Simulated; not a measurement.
C₆H₂₂Si₆⁺, a cluster cut from zinc blende SiC (hydrogen-capped). Charge 1, multiplicity 2. Geometry PBE-D4/def2-SVP, that of the neutral singlet; atoms count from 1.

Cartesian coordinates in Å:
```
Si 3.0546 -1.3899 -0.0622
Si -1.1571 -1.2048 -1.7120
Si 2.0018 -0.1814 2.6891
Si -2.1858 -0.0255 0.9723
Si 0.7122 0.7360 -0.0500
Si -3.4908 0.9391 -1.7502
C 3.4686 -0.8991 1.7231
C -0.6472 -0.5902 0.0117
C 2.2486 0.0793 -0.9488
C -1.9936 0.2083 -2.6584
C 1.2336 1.2434 1.7022
C -3.0258 1.3904 0.0332
H 2.0998 -2.5579 -0.0500
H 4.3003 -1.8323 -0.7899
H -2.1248 -2.3533 -1.5722
H 0.0421 -1.7169 -2.4727
H 0.9698 -1.2608 2.9039
H 2.4485 0.2939 4.0497
H -3.1497 -1.1783 1.1035
H -1.8133 0.4106 2.3686
H 0.1765 1.9437 -0.7854
H -4.5968 -0.0856 -1.7244
H -4.0063 2.1545 -2.4816
H 3.8831 -1.7753 2.2667
H 4.2745 -0.1320 1.6944
H -0.2223 -1.4639 0.5584
H 1.9924 -0.2106 -1.9901
H 2.9939 0.9026 -1.0179
H -2.3118 -0.1513 -3.6606
H -1.2476 1.0158 -2.8260
H 0.3652 1.6550 2.2594
H 1.9825 2.0624 1.6224
H -3.9383 1.7110 0.5805
H -2.3368 2.2631 0.0134
```

Single mean-field runs in def2-TZVP are fitted with def2-universal-jkfit.

(1) Estimate the Mulliken populations of the heavy atoms from the PBE0/def2-TZVP orbitals of the program.

(2) Where does the spin sit?

(3) And the Mayer bond orders between heavy atoms (over 0.3)?

Results:

(1) 
```json
{"atom": "Si1", "charge (e)": "0.18", "spin (α − β)": "0.01"}
{"atom": "Si2", "charge (e)": "0.13", "spin (α − β)": "0.04"}
{"atom": "Si3", "charge (e)": "0.18", "spin (α − β)": "0.01"}
{"atom": "Si4", "charge (e)": "0.13", "spin (α − β)": "0.04"}
{"atom": "Si5", "charge (e)": "0.11", "spin (α − β)": "0.02"}
{"atom": "Si6", "charge (e)": "0.19", "spin (α − β)": "0.02"}
{"atom": "C7", "charge (e)": "-0.42", "spin (α − β)": "0.07"}
{"atom": "C8", "charge (e)": "-0.24", "spin (α − β)": "0.17"}
{"atom": "C9", "charge (e)": "-0.40", "spin (α − β)": "0.12"}
{"atom": "C10", "charge (e)": "-0.44", "spin (α − β)": "0.04"}
{"atom": "C11", "charge (e)": "-0.40", "spin (α − β)": "0.12"}
{"atom": "C12", "charge (e)": "-0.44", "spin (α − β)": "0.04"}
```
Mulliken values depend strongly on the basis.

(2) Summed by element: Si 0.15, C 0.56, H 0.29, of 1 unpaired in all. Largest on single atoms: C8 0.17, C9 0.12, C11 0.12.

(3) Si1–C7 0.95 (1.90 Å); Si1–C9 0.95 (1.90 Å); Si2–C8 0.85 (1.90 Å); Si2–C10 1.01 (1.90 Å); Si3–C7 0.95 (1.90 Å); Si3–C11 0.95 (1.90 Å); Si4–C8 0.85 (1.90 Å); Si4–C12 1.01 (1.90 Å); Si5–C8 0.96 (1.90 Å); Si5–C9 0.91 (1.90 Å); Si5–C11 0.91 (1.90 Å); Si6–C10 0.93 (1.90 Å); Si6–C12 0.93 (1.90 Å).
